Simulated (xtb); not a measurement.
C6H17Si2Te, charge +1, singlet, from a rough starting geometry (a state made from the parent by changing its charge); GFN2-xTB run with xtb.

Here is a job for xtb.
```
$ xtb mol.xyz --gfn 2 --chrg 1 --opt vtight --json

# file mol.xyz
26

C     -1.32227024    -1.26562568     0.88864302
Si    -2.36353375     0.13899948     0.13021129
C     -3.80537411     0.81411828     1.04639774
C     -2.25795202     0.47891799    -1.68468526
Te    -0.17652710     0.48208578     1.58702728
Si     2.00433889    -0.06205134     0.14975463
C      3.12001126     1.39270382     0.57948264
C      2.59014774    -1.70752903     0.77783074
C      1.47937486    -0.09124784    -1.70927833
H     -1.74082381    -1.80531845     1.76738841
H     -0.70485684    -1.86313540     0.26641660
H     -4.74803864     0.36849652     0.83729016
H     -3.87784465     1.91430442     0.94558419
H     -3.68513157     0.67109944     2.22698920
H     -3.15963340     0.27429066    -2.22025567
H     -1.54332226    -0.25135820    -2.23175467
H     -1.91824262     1.47404790    -1.94175522
H      3.40940083     1.43514010     1.64278157
H      4.08645128     1.29223940     0.00384307
H      2.70529715     2.38213281     0.28219143
H      2.70913319    -1.67386486     1.82748303
H      3.46541616    -1.92827641     0.41781492
H      1.82694971    -2.48819327     0.54685605
H      0.84189116    -0.93646369    -1.93820162
H      0.92636409     0.75532354    -2.03368895
H      2.37804188    -0.14712052    -2.33359928
```

The log (banner, timings and long lists left out):

```
   ID    Z sym.   atoms
    1    6 C      1, 3, 4, 7-9
    2   14 Si     2, 6
    3   52 Te     5
    4    1 H      10-26

           -------------------------------------------------
          |                Calculation Setup                |
           -------------------------------------------------

           -------------------------------------------------
          |                 G F N 2 - x T B                 |
           -------------------------------------------------

          ...................................................
          :                      SETUP                      :
          :.................................................:
          :  # basis functions                  71          :
          :  # atomic orbitals                  68          :
          :  # shells                           38          :
          :  # electrons                        54          :
          :  max. iterations                   250          :
          :  Hamiltonian                  GFN2-xTB          :
          :  restarted?                      false          :
          :  GBSA solvation                  false          :
          :  PC potential                    false          :
          :  electronic temp.          300.0000000     K    :
          :  accuracy                    1.0000000          :
          :  -> integral cutoff          0.2500000E+02      :
          :  -> integral neglect         0.1000000E-07      :
          :  -> SCF convergence          0.1000000E-05 Eh   :
          :  -> wf. convergence          0.1000000E-03 e    :
          :  Broyden damping             0.4000000          :
          :  net charge                          1          :
          :  unpaired electrons                  0          :
          ...................................................

 iter      E             dE          RMSdq      gap      omega  full diag
   1    -27.3495472 -0.273495E+02  0.596E+00    3.99       0.0  T
   2    -24.4965357  0.285301E+01  0.990E+00    1.58       1.0  T
   3    -27.7890980 -0.329256E+01  0.418E+00    3.92       1.0  T
   4    -27.8951017 -0.106004E+00  0.292E+00    3.83       1.0  T
   5    -27.9958691 -0.100767E+00  0.155E+00    3.48       1.0  T
   6    -27.9653292  0.305398E-01  0.172E+00    3.07       1.0  T
   7    -27.9982611 -0.329319E-01  0.441E-01    3.31       1.0  T
   8    -28.0010588 -0.279773E-02  0.319E-01    3.35       1.0  T
   9    -28.0012136 -0.154802E-03  0.270E-01    3.36       1.0  T
  10    -28.0012621 -0.484689E-04  0.153E-01    3.38       1.0  T
  11    -28.0013636 -0.101520E-03  0.953E-02    3.39       1.0  T
  12    -28.0013820 -0.183558E-04  0.394E-02    3.38       1.0  T
  13    -28.0013905 -0.854945E-05  0.249E-02    3.38       1.0  T
  14    -28.0013902  0.339324E-06  0.125E-02    3.38       1.6  T
  15    -28.0013921 -0.187441E-05  0.503E-03    3.38       3.9  T
  16    -28.0013922 -0.102925E-06  0.313E-03    3.38       6.3  T
  17    -28.0013922 -0.423775E-08  0.112E-03    3.38      17.5  T
  18    -28.0013922 -0.895471E-08  0.411E-04    3.38      47.8  T
  19    -28.0013922 -0.124930E-08  0.119E-04    3.38     164.3  T

   *** convergence criteria satisfied after 19 iterations ***

         :::::::::::::::::::::::::::::::::::::::::::::::::::::
         ::                     SUMMARY                     ::
         :::::::::::::::::::::::::::::::::::::::::::::::::::::
         :: total energy             -27.607647908737 Eh    ::
         :: gradient norm              0.196372911565 Eh/a0 ::
         :: HOMO-LUMO gap              3.380822639568 eV    ::
         ::.................................................::
         :: SCC energy               -28.001181017892 Eh    ::
         :: -> isotropic ES            0.100096972608 Eh    ::
         :: -> anisotropic ES         -0.008274941640 Eh    ::
         :: -> anisotropic XC          0.011468939620 Eh    ::
         :: -> dispersion             -0.021067335204 Eh    ::
         :: repulsion energy           0.393533109155 Eh    ::
         :: add. restraining           0.000000000000 Eh    ::
         :: total charge               1.000000000000 e     ::
         :::::::::::::::::::::::::::::::::::::::::::::::::::::

      -----------------------------------------------------------
     |                   =====================                   |
     |                        A N C O P T                        |
     |                   =====================                   |
     |               Approximate Normal Coordinate               |
     |                Rational Function Optimizer                |
      -----------------------------------------------------------
      -----------------------------------------------------------
     |                   =====================                   |
     |                        A N C O P T                        |
     |                   =====================                   |
     |               Approximate Normal Coordinate               |
     |                Rational Function Optimizer                |
      -----------------------------------------------------------

          ...................................................
          :                      SETUP                      :
          :.................................................:
          :   optimization level         verytight          :
          :   max. optcycles                   520          :
          :   ANC micro-cycles                  20          :
          :   degrees of freedom                72          :
          :.................................................:
          :   RF solver                   davidson          :
          :   write xtbopt.log                true          :
          :   linear?                        false          :
          :   energy convergence         0.1000000E-06 Eh   :
          :   grad. convergence          0.2000000E-03 Eh/α :
[...]
 * total energy  :   -27.6378574 Eh     change       -0.3386991E-06 Eh
 * total energy  :   -27.6378578 Eh     change       -0.3769595E-06 Eh
 * total energy  :   -27.6378582 Eh     change       -0.4403243E-06 Eh
 * total energy  :   -27.6378587 Eh     change       -0.4340948E-06 Eh
 * total energy  :   -27.6378590 Eh     change       -0.3321732E-06 Eh
 * total energy  :   -27.6378592 Eh     change       -0.2524798E-06 Eh
 * total energy  :   -27.6378595 Eh     change       -0.2198645E-06 Eh
 * total energy  :   -27.6378597 Eh     change       -0.1893111E-06 Eh
 * total energy  :   -27.6378598 Eh     change       -0.1732422E-06 Eh
 * total energy  :   -27.6378600 Eh     change       -0.1595001E-06 Eh
 * total energy  :   -27.6378601 Eh     change       -0.1352879E-06 Eh
 * total energy  :   -27.6378601 Eh     change       -0.1208466E-08 Eh
   *** GEOMETRY OPTIMIZATION CONVERGED AFTER 44 ITERATIONS ***
         :: total energy             -27.637860120307 Eh    ::
[...]
        26        2.0000           -0.5120325             -13.9331
        27        2.0000           -0.4988224             -13.5736 (HOMO)
        28                         -0.3752745             -10.2117 (LUMO)
        29                         -0.3571388              -9.7182
        30                         -0.3290665              -8.9544
        31                         -0.3031473              -8.2491
        32                         -0.2829596              -7.6997
        33                         -0.2768078              -7.5323
        34                         -0.2673867              -7.2760
        35                         -0.2630003              -7.1566
        36                         -0.2278680              -6.2006
        37                         -0.1967417              -5.3536
        38                         -0.1717117              -4.6725
       ...                                ...                  ...
        68                          0.8698511              23.6699
      -------------------------------------------------------------
                  HL-Gap            0.1235479 Eh            3.3619 eV
             Fermi-level           -0.4370485 Eh          -11.8927 eV

     #   Z          covCN         q      C6AA      α(0)
     1   6 C        3.607    -0.197    25.008     7.225
     2  14 Si       3.480     0.528   100.720    19.468
     3   6 C        3.651    -0.207    24.967     7.177
     4   6 C        3.651    -0.210    25.041     7.187
     5  52 Te       2.593     0.003   421.205    37.931
     6  14 Si       3.491     0.506   100.796    19.449
     7   6 C        3.650    -0.216    25.167     7.206
     8   6 C        3.649    -0.215    25.159     7.206
     9   6 C        3.648    -0.218    25.227     7.216
    10   1 H        0.926     0.070     2.087     2.259
    11   1 H        0.926     0.063     2.161     2.299
    12   1 H        0.925     0.078     1.997     2.210
    13   1 H        0.925     0.085     1.925     2.170
    14   1 H        0.925     0.086     1.920     2.167
    15   1 H        0.925     0.076     2.017     2.221
    16   1 H        0.925     0.085     1.932     2.173
    17   1 H        0.925     0.084     1.942     2.179
    18   1 H        0.925     0.064     2.151     2.294
    19   1 H        0.925     0.068     2.112     2.272
    20   1 H        0.925     0.065     2.141     2.288
    21   1 H        0.925     0.074     2.038     2.233
    22   1 H        0.925     0.072     2.063     2.246
    23   1 H        0.925     0.068     2.110     2.271
    24   1 H        0.925     0.057     2.238     2.339
    25   1 H        0.925     0.064     2.151     2.293
    26   1 H        0.925     0.068     2.110     2.271

 Mol. C6AA /au·bohr⁶  :       8909.635443
 Mol. C8AA /au·bohr⁸  :     382647.484678
 Mol. α(0) /au        :        158.251648

Wiberg/Mayer (AO) data.
largest (>0.10) Wiberg bond orders for each atom

 ---------------------------------------------------------------------------
     #   Z sym  total        # sym  WBO       # sym  WBO       # sym  WBO
 ---------------------------------------------------------------------------
     1   6 C    3.972 --    10 H    0.977    11 H    0.974     2 Si   0.971
                             5 Te   0.927
     2  14 Si   3.553 --     1 C    0.971     3 C    0.942     4 C    0.929
                             5 Te   0.540
     3   6 C    3.985 --    12 H    0.971    13 H    0.966    14 H    0.965
                             2 Si   0.942
     4   6 C    3.988 --    15 H    0.974    17 H    0.968    16 H    0.965
                             2 Si   0.929
     5  52 Te   2.382 --     1 C    0.927     6 Si   0.684     2 Si   0.540
     6  14 Si   3.606 --     8 C    0.921     7 C    0.919     9 C    0.904
                             5 Te   0.684
     7   6 C    3.984 --    19 H    0.979    18 H    0.975    20 H    0.973
                             6 Si   0.919
     8   6 C    3.982 --    22 H    0.975    23 H    0.970    21 H    0.969
                             6 Si   0.921
     9   6 C    3.986 --    26 H    0.979    24 H    0.975    25 H    0.974
                             6 Si   0.904
    10   1 H    0.995 --     1 C    0.977
    11   1 H    0.996 --     1 C    0.974
    12   1 H    0.993 --     3 C    0.971
    13   1 H    0.993 --     3 C    0.966
    14   1 H    0.993 --     3 C    0.965
    15   1 H    0.994 --     4 C    0.974
    16   1 H    0.993 --     4 C    0.965
    17   1 H    0.993 --     4 C    0.968
    18   1 H    0.996 --     7 C    0.975
    19   1 H    0.995 --     7 C    0.979
    20   1 H    0.996 --     7 C    0.973
    21   1 H    0.994 --     8 C    0.969
    22   1 H    0.994 --     8 C    0.975
    23   1 H    0.995 --     8 C    0.970
    24   1 H    0.997 --     9 C    0.975
    25   1 H    0.996 --     9 C    0.974
    26   1 H    0.995 --     9 C    0.979
 ---------------------------------------------------------------------------

Topologies differ in total number of bonds
Writing topology from bond orders to xtbtopo.mol

molecular dipole:
                 x           y           z       tot (Debye)
 q only:       -0.919       0.219       0.112
   full:       -1.225       0.196       0.092       3.161
molecular quadrupole (traceless):
                xx          xy          yy          xz          yz          zz
 q only:       20.191      -3.481     -10.673      -0.175      -0.452      -9.518
  q+dip:       20.640      -4.459     -10.903      -0.905      -1.310      -9.737
   full:       22.488      -2.275     -11.250      -0.270       0.096     -11.238

optimized geometry written to: xtbopt.xyz

           -------------------------------------------------
          | TOTAL ENERGY              -27.637860120307 Eh   |
          | GRADIENT NORM               0.000024163013 Eh/α |
          | HOMO-LUMO GAP               3.361910745734 eV   |
           -------------------------------------------------

normal termination of xtb
```
